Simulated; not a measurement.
Reactions of C3H2F3N (`N#CCC(F)(F)F`).

Gas-phase electronic energies from the program, PBE0-D4/def2-TZVP geometries. CBS: MP2 limit from def2 TZ/QZ plus the TZ coupled-cluster correction, frozen cores. This one scheme is used for every species. Functionals use def2-TZVPP. Elements past krypton have def2 core potentials. For Se, Sn, Te outer-core shells are correlated without core-valence functions, which leaves a few kJ/mol of doubt a bond. Scalar relativity is left out up to krypton. Each species was taken in one conformer, which may not be the lowest.

```json
{"reaction": "`N#CCC(F)(F)F` + H₂Te → `FC(F)(F)[TeH]` + `CC#N`", "PBE0-D4 (kJ/mol)": "20", "MP2/CBS(def2) (kJ/mol)": "18", "ωB97M-V (kJ/mol)": "22", "B2PLYP (kJ/mol)": "20", "CCSD(T)/CBS(def2) (kJ/mol)": "21"}
{"reaction": "`N#CCC(F)(F)F` + `OB(Cl)Cl` → `FC(F)(F)COB(Cl)Cl` + `C#N`", "PBE0-D4 (kJ/mol)": "75", "MP2/CBS(def2) (kJ/mol)": "75", "ωB97M-V (kJ/mol)": "69", "B2PLYP (kJ/mol)": "72", "CCSD(T)/CBS(def2) (kJ/mol)": "68"}
{"reaction": "`N#CCC(F)(F)F` + `C[O][SnH]([CH3])[OH]` → `C[O][SnH]([CH3])[O]CC(F)(F)F` + `C#N`", "PBE0-D4 (kJ/mol)": "57", "MP2/CBS(def2) (kJ/mol)": "56", "ωB97M-V (kJ/mol)": "48", "B2PLYP (kJ/mol)": "55", "CCSD(T)/CBS(def2) (kJ/mol)": "48"}
{"reaction": "`N#CCC(F)(F)F` + `Cl[SiH](Cl)Cl` → `N#C[Si](Cl)(Cl)Cl` + `CC(F)(F)F`", "PBE0-D4 (kJ/mol)": "-53", "MP2/CBS(def2) (kJ/mol)": "-65", "ωB97M-V (kJ/mol)": "-58", "B2PLYP (kJ/mol)": "-59", "CCSD(T)/CBS(def2) (kJ/mol)": "-60"}
{"reaction": "`N#CCC(F)(F)F` + NH₃ → `N#CN` + `CC(F)(F)F`", "PBE0-D4 (kJ/mol)": "-2", "MP2/CBS(def2) (kJ/mol)": "13", "ωB97M-V (kJ/mol)": "4", "B2PLYP (kJ/mol)": "2", "CCSD(T)/CBS(def2) (kJ/mol)": "12"}
{"reaction": "`N#CCC(F)(F)F` + `CCO` → `CCOCC#N` + `FC(F)F`", "PBE0-D4 (kJ/mol)": "49", "MP2/CBS(def2) (kJ/mol)": "53", "ωB97M-V (kJ/mol)": "51", "B2PLYP (kJ/mol)": "47", "CCSD(T)/CBS(def2) (kJ/mol)": "51"}
{"reaction": "`N#CCC(F)(F)F` + H₂Se → `N#CC[SeH]` + `FC(F)F`", "PBE0-D4 (kJ/mol)": "22", "MP2/CBS(def2) (kJ/mol)": "18", "ωB97M-V (kJ/mol)": "28", "B2PLYP (kJ/mol)": "19", "CCSD(T)/CBS(def2) (kJ/mol)": "23"}
```

Largest T1 diagnostic: 0.014, for `C#N`.

Wall-clock times of runs on species here (3 to 19 atoms): PBE0-D4/def2-TZVPP single point (19 runs), 0.25 to 47 s each on 2 to 6 threads, plus one NVIDIA H100 GPU for 4 of the runs; PBE0-D4/def2-TZVP vibrational analysis (16 runs), 1.5 s to 2.2 min each on 2 to 4 threads, plus one NVIDIA H100 GPU for 2 of the runs. They ran on various AMD EPYC, Arm Neoverse and Intel Xeon processors (where recorded). Some hosts and some GPUs were shared, so the times are rough. The program was a development build.
